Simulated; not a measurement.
Minus the highest occupied eigenvalue as an estimate of the ionisation energy, Pd40+ to Pd45+. The LB94 potential has the -1/r tail that LDA and GGA lack but no energy functional. All-electron calculation, scalar-relativistic Kohn-Sham, LB94 model potential, spin-polarised, spherical densities, finite nucleus; open shells are filled with parallel spins first (spin-orbit coupling, left out, can overturn this in heavy ions); Fermi nuclear charge, rms radius 4.5318 fm. Program: a radial shooting solver on a logarithmic mesh with Libxc functionals.

species  configuration   HOMO  -e(HOMO) (eV)  <r> (bohr)  IE, NIST (eV)       kind
Pd40+     [He] 2s2 2p2  2p up         6127.7       0.113           6242  semi-emp.
Pd41+     [He] 2s2 2p1  2p up         6327.4       0.112           6469  semi-emp.
Pd42+         [He] 2s2     2s         6753.9       0.130           6759  semi-emp.
Pd43+         [He] 2s1  2s up         6942.3       0.129         6943.1     theory
Pd44+             [He]     1s          28732      0.0316        28776.0     theory
Pd45+              1s1  1s up          29541      0.0314        29622.7     theory

Reference values: NIST Atomic Spectra Database (exp. = measured, semi-emp. = semi-empirical, theory = theoretical value adopted there). Open shells are spherical and high-spin; term and fine-structure splittings are not resolved.

Run times: 6 timed runs behind this took 0.01 to 0.05 s of wall time each (median 0.04 s), on one thread (processor not recorded).
